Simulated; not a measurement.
Species: Ti. Configuration: [Ar] 3d2 4s2. Calculated with a radial shooting solver on a logarithmic mesh with Libxc functionals: scalar-relativistic Kohn-Sham, PBE, spin-unpolarised, spherical densities, point nucleus.

Normalised radial functions P(r) = r R(r), r in bohr:

| r | 3s |
|---|---|
| 0.006143 | 0.1216 |
| 0.009387 | 0.1714 |
| 0.01434 | 0.2315 |
| 0.02192 | 0.2915 |
| 0.03349 | 0.3247 |
| 0.05118 | 0.2821 |
| 0.07821 | 0.1043 |
| 0.1195 | -0.2179 |
| 0.1826 | -0.5325 |
| 0.279 | -0.4945 |
| 0.4264 | 0.1209 |
| 0.6516 | 0.9066 |
| 0.9956 | 1.0687 |
| 1.521 | 0.5722 |
| 2.325 | 0.1373 |
| 3.552 | 0.0120 |
| 5.428 | 0.0002 |
| 8.295 | 0.0000 |
| 12.67 | 0.0000 |

3s: eigenvalue -62.634 eV, 2 radial nodes at r = 0.0913, 0.400 bohr, <r> = 1.01 bohr, 90 % of the charge inside 1.51 bohr.

Run time: the calculation behind this took 0.15 s of wall time on one thread (processor not recorded).
